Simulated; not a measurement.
Computed with an electronic-structure code on PBE0-D4/def2-TZVP structures; ΔE is electronic, products minus reactants. CCSD(T)/CBS adds triple-zeta CCSD(T) − MP2 to the extrapolated MP2 energy (def2 sets, frozen cores). DFT in def2-TZVPP. Each species was taken in one conformer, which may not be the lowest.

`C[CH2][Al]([NH2])[F]` + `C=CCN[SiH3]` → `[NH2][Al]([F])[NH][SiH3]` + `C=CCCC`  (formal exchange of groups at the Al–C bond)

CCSD(T)/CBS gives -147.0 kJ/mol.

Problem. Another level gave -140.1 kJ/mol. Which?
A. PBE/def2-TZVPP
B. HF/def2-TZVPP
C. CCSD/def2-TZVPP
D. ωB97X-V/def2-TZVPP

Solution. D. ωB97X-V -140.1, PBE -129.0, CCSD/def2-TZVPP -148.3, HF/def2-TZVPP -153.1 kJ/mol.

Largest T1 diagnostic among the species: 0.011.

From PBE to PBE0 (25 % exact exchange), in def2-TZVPP and without D4, ΔE moves by −7.2 kJ/mol.

CCSD(T)/CBS has its own doubt, a few kJ/mol and more with outer-core shells, so smaller differences from it don't rank the levels.

Wall-clock times of runs on species here: PBE0-D4/def2-TZVP vibrational analysis (2 runs), 2.1 to 4.2 min each. They ran on 4 threads of Arm Neoverse V2 (where recorded). Some shared hosts; development build.
